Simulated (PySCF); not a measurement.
F₂H₂SeSi. Atoms are numbered in the order given.

```xyz
6

Si    -0.8437     0.4464     0.4037
F     -1.9800    -0.6227    -0.0100
F     -1.0921     1.7808    -0.4719
Se     1.1348    -0.5328    -0.1051
H     -1.0043     0.8208     1.8221
H      1.8825     0.6215     0.4351
```
Charge 0, spin multiplicity 1.

Coordinates come from a B3LYP-D3(BJ)/def2-SVP optimisation. Other conformers were not sampled.

These are CAM-B3LYP/def2-TZVPD (PySCF) values and carry that method's errors.

Mulliken values depend strongly on the basis, most of all with diffuse functions as here. ESP charges are fitted to the potential on shells at 1.4 to 2.0 van der Waals radii. Atomic charges (e):

```
atom    IAO  Mulliken  meta-Löwdin  ESP fit
----  -----  --------  -----------  -------
Si1    1.38      0.65         1.26        …
F2    -0.53     -0.26        -0.50    -0.16
F3    -0.53     -0.27        -0.50    -0.22
Se4   -0.22     -0.21        -0.21        …
H5    -0.16     -0.05        -0.12    -0.02
H6     0.06      0.13         0.08        …
```

Problem. Fill in the missing entries. (Estimate from the structure and the level; the computed values follow.)

Solution. 
- Si1, ESP fit: 0.42
- Se4, ESP fit: -0.16
- H6, ESP fit: 0.13
